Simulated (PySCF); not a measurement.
**AtCl₂⁻: from structure and modes to constants**

All numbers come from PBE0 in PySCF with At def2-TZVPD with ECP60, Cl def2-TZVPD; scalar-relativistic core potentials, no spin–orbit coupling; density-fitted integrals.

The singlet minimum has D∞h symmetry. Masses (u): At 209.98713, Cl 34.96885.

```xyz
3
charge -1 multiplicity 1, angstrom
At    0.0000    0.0000    0.0000
Cl    0.0000    0.0000    2.6359
Cl    0.0000    0.0000   -2.6359
```

Harmonic wavenumbers (cm⁻¹): 90.9 (πu, ×2), 226.6 (σu+, ×1), 257.7 (σg+, ×1).

(1) Find the principal moments of inertia and the rotational constants. What kind of rotor is it?

(2) What is the harmonic zero-point energy?

(3) Find the bond force constant k and the stretch–stretch coupling k′ of the valence force field.

Results:

(1) About the centre of mass I = 485.91 u Å². With B = 16.8576/I this gives 0.03469 cm⁻¹. The molecule is linear.

(2) Half the sum of all 4 wavenumbers, 666/2 = 333 cm⁻¹, which is 4.0 kJ/mol (1 cm⁻¹ = 0.0119627 kJ/mol).

(3) For linear XMX, 4π²c²ω(σg)² = (k + k′)/mX and 4π²c²ω(σu)² = (k − k′)(1 + 2mX/mM)/mX. So k + k′ = 1.368 and k − k′ = 0.793 mdyn/Å, giving k = 1.081 and k′ = 0.287 mdyn/Å.

Other isomers or separated fragments may lie lower. The lowest empty level of this anion is unbound, so it and the gap depend on the basis. No spin–orbit coupling is included, which matters more the heavier the element.

Run time: the PySCF run behind this (3 atoms in its input) needed 16 s on 4 threads (processor not recorded).
